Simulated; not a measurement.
Isomers of C₂H₈OSn, relaxed with PBE0-D4/def2-TZVP; electronic energies, one conformer each and not always the lowest. Functionals use def2-TZVPP; CBS adds triple-zeta CCSD(T) − MP2 to the MP2 limit of def2-TZVPP and def2-QZVPP.

Elements past krypton have def2 core potentials. Outer-core shells of Sn are correlated without core-valence functions. Spin–orbit coupling is left out.

(1) Order them by energy at frozen-core CCSD(T)/CBS, lowest first. (An estimate is asked.)
A. `[CH3][SnH]([CH3])[OH]`
B. `C[CH](O)[SnH3]`
C. `CC[O][SnH3]`

(2) How do HF/CBS(def2), PBE-D4, B3LYP-D4, ωB97M-V place them (kJ/mol, against `[CH3][SnH]([CH3])[OH]`)? (An estimate is asked.)

## Answers

(1) A (0.0 kJ/mol), C (116.9 kJ/mol), B (168.9 kJ/mol).

(2) The calculation gave: 
```json
{"isomer": "`C[CH](O)[SnH3]`", "HF/CBS(def2)": "155.2", "PBE-D4": "147.9", "B3LYP-D4": "152.8", "ωB97M-V": "152.7"}
{"isomer": "`CC[O][SnH3]`", "HF/CBS(def2)": "85.3", "PBE-D4": "101.7", "B3LYP-D4": "98.9", "ωB97M-V": "103.1"}
```

B3LYP here is the variant with VWN-RPA as its local correlation; programs differ in this.

Wall-clock times of runs on species here (12 atoms): PBE-D4/def2-TZVPP single point (3 runs), 2.1 to 3.3 s each; CCSD(T)/def2-TZVPP single point (3 runs), 3.2 to 4.9 min each. They ran on 4 threads of Arm Neoverse V1 or Arm Neoverse V2. The hosts were shared with other jobs. The program was a development build.
